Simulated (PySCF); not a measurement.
[Zr(OH)3(N(CH3)2)], neutral singlet in the gas phase. 

Z-matrix (Å, degrees):
```
N
C 1 1.4522
H 2 1.1107 1 110.65
H 2 1.1193 3 107.25 1 122.34
H 2 1.1194 3 107.58 4 114.65
C 1 1.4525 2 113.45 3 178.94
H 6 1.1110 1 110.68 2 -178.89
H 6 1.1193 7 107.17 1 -122.34
H 6 1.1194 7 107.55 8 -114.62
Zr 1 2.0557 2 123.62 3 -4.52
O 10 1.9513 1 106.36 2 153.17
H 11 0.9674 10 157.69 1 163.10
O 10 1.9515 11 116.62 12 -78.14
H 13 0.9675 10 157.35 11 75.65
O 10 1.9536 11 108.76 12 45.32
H 15 0.9676 10 156.31 11 115.07
```
Charge 0, multiplicity 1.

All levels are single points at this geometry (BP86-D3(BJ)/def2-SVP); Pople sets use spherical d functions. Orbital energies aren't observables, and empty levels follow the basis.

| level | HOMO (eV) | LUMO (eV) | gap (eV) | dipole (D) | vertical IE, Delta-SCF (eV) |
|---|---|---|---|---|---|
| TPSSh-D3(BJ)/def2-TZVP in PySCF | -5.34 | -0.23 | 5.11 | 0.84 | – |
| B3LYP/6-31G* (LANL2DZ on Zr) in PySCF | -5.60 | 0.09 | 5.69 | 0.84 | 7.64 |
| B3LYP/LANL2DZ in PySCF | -5.56 | 0.10 | 5.66 | 0.83 | – |
| PBE/6-31G* (LANL2DZ on Zr) in PySCF | -4.53 | -0.52 | 4.01 | 0.82 | 7.44 |
| SVWN5/6-31G* (LANL2DZ on Zr) in PySCF | -4.62 | -0.65 | 3.97 | 0.83 | 7.61 |
| HF/6-31G* (LANL2DZ on Zr) in PySCF | -9.00 | 1.93 | 10.93 | 1.02 | 6.68 |
